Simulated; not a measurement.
Reactions of CH8GeOSi, SMILES `[OH][GeH2][CH2][SiH3]`.

Gas-phase electronic energies from the program, PBE0-D4/def2-TZVP geometries. CCSD(T)/CBS adds triple-zeta CCSD(T) − MP2 to the extrapolated MP2 energy (def2 sets, frozen cores). This one scheme is used for every species, atoms too. No spin–orbit coupling; open shells (•) take unrestricted orbitals. Spin–orbit coupling would lower the free atoms: a little for C, O, Si; clearly for Ge. Bonds to Ge are less sure, by a few kJ/mol each and by 10 to 20 or more in all where they break to atoms, as the def2 sets lack core-valence functions. Scalar relativity is left out up to krypton. One conformer a species, not always the lowest.

**Question.** Order these by ΔE at CCSD(T)/CBS, lowest first. (Estimate.)
A. `[OH][GeH2][CH2][SiH3]` + NH₃ → `N[CH2][GeH2][OH]` + SiH₄
B. `[OH][GeH2][CH2][SiH3]` + H₂S → `[SiH3][CH2][GeH2][SH]` + H₂O
C. `[OH][GeH2][CH2][SiH3]` + `O[SiH2]O` → `O[SiH2][O][GeH2][OH]` + `C[SiH3]`
D. `[OH][GeH2][CH2][SiH3]` → `[CH2]` (triplet) + `[OH][GeH2][SiH3]`
E. `[OH][GeH2][CH2][SiH3]` → `O[CH]([SiH3])[GeH3]`
F. `[OH][GeH2][CH2][SiH3]` → C• + Ge• + 8 H• + O• + Si•
G. `[OH][GeH2][CH2][SiH3]` → `C[SiH2][O][GeH3]`
H. `[OH][GeH2][CH2][SiH3]` → `CO[SiH2][GeH3]`

**Answer.** G (-108.0 kJ/mol), C (-57.5 kJ/mol), B (-24.5 kJ/mol), H (+20.2 kJ/mol), A (+98.6 kJ/mol), E (+155.0 kJ/mol), D (+465.9 kJ/mol), F (+3922.5 kJ/mol).

Largest T1 diagnostic: 0.012, for `[OH][GeH2][SiH3]`.

Wall-clock times of runs on species here (3 to 12 atoms): PBE0-D4/def2-TZVP relaxation (15 runs), 0.6 s to 1.8 min each on 2 to 4 threads, plus one NVIDIA H100 GPU for one of the runs; PBE0-D4/def2-TZVP vibrational analysis (11 runs), 0.8 s to 2.8 min each on 2 to 4 threads. They ran on various AMD EPYC and Arm Neoverse processors (where recorded). Some hosts and some GPUs were shared, and the program was a development build.
